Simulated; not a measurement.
Isolated molecules relaxed with PBE0-D4/def2-TZVP; ΔE leaves out vibrations. CBS: MP2 limit from def2 TZ/QZ plus the TZ coupled-cluster correction, frozen cores. This one scheme is used for every species. Functionals use def2-TZVPP. B3LYP here is the variant with VWN-RPA as its local correlation; programs differ in this. For Se outer-core shells are correlated without core-valence functions, which leaves a few kJ/mol of doubt a bond. Scalar relativity is left out up to krypton. One conformer a species, not always the lowest.

Consider the formal exchange of groups at the Se–Si bond: `N[SiH2][SiH2][SeH]` + `C[SiH2]N` → `C[SiH](N)[SeH]` + `N[SiH2][SiH3]`.

| level | ΔE (kJ/mol) | difference from CCSD(T)/CBS |
| --- | --- | --- |
| r2SCAN-D4 | -9.1 | -1.3 |
| B3LYP-D4 | -7.7 | 0.1 |
| ωB97X-V | -8.8 | -1.0 |
| B2PLYP | -8.3 | -0.5 |
| PBE | -8.1 | -0.3 |
| r2SCAN | -9.3 | -1.5 |
| B3LYP | -8.4 | -0.6 |
| HF/def2-TZVPP | -8.7 | -0.9 |
| MP2/def2-TZVPP | -8.3 | -0.5 |
| CCSD/def2-TZVPP | -9.2 | -1.4 |
| CCSD(T)/def2-TZVPP | -8.9 | -1.1 |
| HF/def2-QZVPP | -8.7 | -0.9 |
| MP2/def2-QZVPP | -7.6 | 0.2 |
| SCS-MP2/def2-QZVPP | -7.4 | 0.4 |
| MP2/CBS(def2) | -7.2 | 0.6 |
| CCSD/CBS(def2) | -8.1 | -0.3 |
| CCSD(T)/CBS | -7.8 | 0 |

Largest T1 diagnostic among the species: 0.011.

CCSD(T)/CBS has its own doubt, a few kJ/mol and more with outer-core shells, so smaller differences from it don't rank the levels.

Wall times of runs on species here (10 to 11 atoms): PBE0-D4/def2-TZVPP single point (4 runs), 2.5 to 7.5 s each on 2 to 4 threads; CCSD(T)/def2-TZVPP single point (4 runs), 6.5 s to 3.9 min each on 2 to 4 threads, plus one NVIDIA H100 GPU for one of the runs. They ran on Arm Neoverse V1 or Arm Neoverse V2 (where recorded). Some hosts and some GPUs were shared with other jobs. The program was a development build.
